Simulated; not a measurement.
Consider the formal hydrolysis of a Ge–B bond: `C[BH][GeH2][SiH3]` + H₂O → `[OH][GeH2][SiH3]` + `BC`.

Calculated with an electronic-structure code (gas phase, PBE0-D4/def2-TZVP geometries, no zero-point term in ΔE). CCSD(T)/CBS is the MP2 limit (def2-TZVPP, def2-QZVPP) plus CCSD(T) − MP2 in def2-TZVPP, frozen cores. This one scheme is used for every species. For Ge outer-core shells are correlated without core-valence functions, which leaves a few kJ/mol of doubt a bond. Scalar relativity is left out up to krypton. Each species was taken in one conformer, which may not be the lowest.

`C[BH][GeH2][SiH3]`:

Cartesian coordinates in Å:
```
C 1.381 1.714 -0.548
B 0.646 0.460 -1.086
Ge -1.172 -0.162 -0.359
Si -0.731 -1.780 1.343
H 1.168 2.488 -1.305
H 1.028 2.108 0.406
H 2.470 1.618 -0.537
H 1.152 -0.188 -1.960
H -2.076 -0.841 -1.405
H -1.983 0.970 0.307
H 0.112 -1.179 2.412
H -0.001 -2.944 0.774
H -1.995 -2.267 1.957
```

H₂O:

```xyz
3

O     0.373   -0.038    0.106
H    -0.024    0.685   -0.384
H    -0.348   -0.647    0.279
```

`[OH][GeH2][SiH3]`:

Cartesian coordinates in Å:
```
O 1.297 1.023 1.350
Ge -0.324 0.743 0.642
Si -0.171 -0.841 -1.141
H 1.652 0.239 1.774
H -1.283 0.249 1.750
H -0.757 2.138 0.168
H -1.523 -1.118 -1.699
H 0.403 -2.112 -0.622
H 0.706 -0.320 -2.221
```

`BC`:

```xyz
7

B    -0.489   -0.727    0.077
C     0.306    0.594   -0.075
H    -0.906   -1.076    1.145
H    -0.646   -1.461   -0.858
H     0.080    1.360    0.669
H     1.349    0.286    0.119
H     0.305    1.024   -1.078
```

```
            species  HF/CBS(def2) energy (Eh)
`C[BH][GeH2][SiH3]`               -2432.16755
                H₂O                 -76.06721
 `[OH][GeH2][SiH3]`               -2442.77953
               `BC`                 -65.47172
```

Q: Work out ΔE.

A: ΔE = (-2442.77953) + (-65.47172) − (-2432.16755) − (-76.06721) = -0.01649 Eh = -43.3 kJ/mol. CCSD(T)/CBS gives -6.3 kJ/mol.

Largest T1 diagnostic among the species: 0.012.

The D4 term adds +6.6 kJ/mol with B3LYP and +3.9 kJ/mol with PBE0; it sums over pairs of atoms, weighted by their polarisabilities, and B3LYP, whose exchange is more repulsive, gets the larger term. In def2-TZVPP, CCSD(T) changes the Hartree–Fock value by +29.5 kJ/mol (the triples alone add +2.6 kJ/mol) and MP2 changes it by +28.3 kJ/mol.

B3LYP here is the variant with VWN-RPA as its local correlation; programs differ in this.

Wall times of runs on species here (3 to 13 atoms): PBE0-D4/def2-TZVPP single point (4 runs), 0.2 to 4.1 s each on 2 to 4 threads; CCSD(T)/def2-QZVPP single point (2 runs), 1.4 to 6.5 s each on 2 threads, plus one NVIDIA H100 GPU for one of the runs; PBE0-D4/def2-TZVP relaxation (4 runs), 0.8 to 26 s each on 2 to 4 threads; CCSD(T)/def2-TZVPP single point (4 runs), 0.3 s to 4.5 min each on 2 to 4 threads; MP2/def2-QZVPP single point (2 runs), 21 to 36 s each on 2 to 4 threads; PBE0-D4/def2-TZVP vibrational analysis (3 runs), 0.8 to 64 s each on 2 threads. The processor was Arm Neoverse V1 (where recorded). Some hosts and some GPUs were shared, and the program was a development build.
